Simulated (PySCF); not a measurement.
Peak assignment

Cartesian coordinates in Å; atom numbers follow the order of the lines, from 1:
```xyz
31

Zr   -1.4233    0.0211   -1.1407
O    -1.2093   -0.0406    1.1800
C    -1.3345   -1.2588    1.9367
C    -1.3874   -0.8049    3.3812
C    -2.1323    0.5196    3.2622
C    -1.5437    1.1024    1.9911
H    -0.4869   -1.9069    1.6832
H    -2.2626   -1.7685    1.6311
H    -1.8888   -1.5364    4.0303
H    -0.3703   -0.6427    3.7736
H    -3.2116    0.3404    3.1343
H    -1.9974    1.1833    4.1276
H    -2.2328    1.7426    1.4261
H    -0.6185    1.6702    2.1784
F    -1.4940    0.0358   -3.0643
O     0.8832    0.0494   -1.4621
C     1.6407    1.2533   -1.6778
C     3.0368    0.7677   -2.0113
C     2.7441   -0.5205   -2.7721
C     1.5775   -1.0972   -1.9912
H     1.5666    1.8692   -0.7733
H     1.1869    1.8102   -2.5137
H     3.6079    1.5036   -2.5944
H     3.6010    0.5528   -1.0892
H     2.4352   -0.2914   -3.8044
H     3.5980   -1.2107   -2.8190
H     0.8755   -1.6815   -2.5998
H     1.9026   -1.7203   -1.1434
F    -3.3075    0.0159   -0.7448
F    -0.9711    1.8730   -0.7278
F    -0.9456   -1.8409   -0.8129
```

Gas phase, scalar relativity only through the core potential, equivalent nuclei averaged, one conformer. Shieldings: GIAO KT2/pcSseg-1 (def2-TZVP on Zr); geometry from PBE0-D3(BJ)/def2-SVP; PySCF 2.14.0 with density-fitted response routines.

Scale: ¹³C (σref 183.22), ¹H (σref 31.18) vs TMS (reference shieldings calculated alike).

Problem. Assign these signals to the numbered atoms. ¹³C{¹H} NMR (computed): δ 73.1, 29.2.

Solution. 
73.1 → C3/C6/C17/C20, carbon bonded to C, O, 2 H
29.2 → C4/C5/C18/C19, carbon bonded to 2 C, 2 H

Problem. Assign these signals to the numbered atoms. ¹H NMR (400 MHz, computed): δ 4.19 (t, 8H), 1.84 (m, 8H).

Solution. 
4.19 → H7/H8/H13/H14/H21/H22/H27/H28, hydrogen on a carbon bonded to C, O
1.84 → H9/H10/H11/H12/H23/H24/H25/H26, hydrogen on a carbon bonded to 2 C

Zr is described by an effective core potential, so it has no shielding of its own here; spin–orbit effects on the atoms bonded to it, which can be large, are absent, and the values of these neighbours are rough. Splittings by ¹⁹F in the carbon and heteronuclear signals aren't shown, as no couplings were computed. Shifts are as computed, not scaled to solution data. Of 1313 compounds with measured shifts, 239 miss one by over three times the rms of a fit or turn the order of signals round; such compounds aren't used in these exercises. Multiplicities follow the n + 1 count of equivalent neighbours, as no J values were calculated; m marks all less simple cases, F and P coupling included.

Cost: the KT2/pcSseg-1 Zr:def2-TZVP NMR shielding run behind this (31 atoms in its input) took 72 s of wall time on 2 threads of AMD EPYC 9R45, with a peak memory of 3 GiB. The host was shared, so the time is rough.
